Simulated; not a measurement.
`[CH3][Al]([SH])[SH]` + `NCO[SiH3]` → `[SiH3][O][Al]([SH])[SH]` + `CCN`  (formal exchange of groups at the Al–C bond)

Gas-phase electronic energies from the program, PBE0-D4/def2-TZVP geometries. CCSD(T)/CBS is the MP2 limit (def2-TZVPP, def2-QZVPP) plus CCSD(T) − MP2 in def2-TZVPP, frozen cores. This one scheme is used for every species. One conformer a species, not always the lowest.

| level | ΔE (kJ/mol) |
| --- | --- |
| SCS-MP2/def2-TZVPP | -177.2 |
| CCSD(T)/def2-TZVPP | -171.2 |

**Question.** What does CCSD(T)/CBS give? (Estimate.)

**Answer.** The calculation gave: -172.6 kJ/mol. The listed levels differ from it by -4.6, 1.4 kJ/mol.

Largest T1 diagnostic among the species: 0.012.

In def2-TZVPP, CCSD(T) changes the Hartree–Fock value by +12.0 kJ/mol (the triples alone add +3.4 kJ/mol) and MP2 changes it by +7.5 kJ/mol. From PBE to PBE0 (25 % exact exchange), in def2-TZVPP and without D4, ΔE moves by −8.7 kJ/mol.

CCSD(T)/CBS has its own doubt, a few kJ/mol and more with outer-core shells, so smaller differences from it don't rank the levels.

Wall-clock times of runs on species here (9 to 11 atoms): PBE0-D4/def2-TZVPP single point (4 runs), 1.2 to 4.3 s each; PBE0-D4/def2-TZVP vibrational analysis (3 runs), 47 s to 2.7 min each. They ran on 2 to 4 threads of AMD EPYC 7R13 or Arm Neoverse V2 (where recorded). Some hosts were shared with other jobs. The program was a development build.
